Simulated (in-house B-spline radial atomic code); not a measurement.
## Ionising Hs⁸⁺ with different functionals

Computed with a radial B-spline atomic code at the basis-set limit: four-component Dirac-Coulomb Hamiltonian, Fermi nucleus of rms radius 5.96664 fm, spin-restricted, spherical fractional occupations for the functionals, and exact exchange of hybrids averaged over the configuration. The ionisation energy is the difference of two self-consistent energies, [Rn] 5f14 → [Rn] 5f13, without Breit or QED terms; ε is the level of the shell that loses the electron (mean over j). The electron is taken from both j subshells in proportion to 2j + 1, so the result is a j average, not the step between ground levels.

| method | rung | ΔSCF (eV) | -ε(5f) (eV) |
| --- | --- | --- | --- |
| BHandHLYP | global hybrid | ? | ? |
| CAM-B3LYP | range-separated hybrid | 158.71 | 151.77 |
| LC-wPBE | range-separated hybrid | 158.84 | 152.49 |
| wB97X | range-separated hybrid | ? | ? |

Question: What does BHandHLYP give?

Answer: ΔSCF 158.51 eV, and -ε(5f) = 154.08 eV.

Question: What does wB97X give?

Answer: ΔSCF 158.69 eV, and -ε(5f) = 152.75 eV.

Question: Among the functionals, which spreads more, the ΔSCF values or the orbital energies?

Answer: The orbital energies: ΔSCF values span about 0.32 eV and the orbital energies 2.30 eV; here energy differences depend much less on the functional than eigenvalues do.

Question: How do they compare with the NIST value?

Answer: NIST lists 160 eV ± 2.2 (tabulated theory, ground level to ground level). Errors run from -1.39 to -1.06 eV; all lie within about twice that uncertainty, so the table can't rank the methods.

Timing: 4 timed runs behind this took 4.3 to 16 s of wall time each, on one thread (processor not recorded).
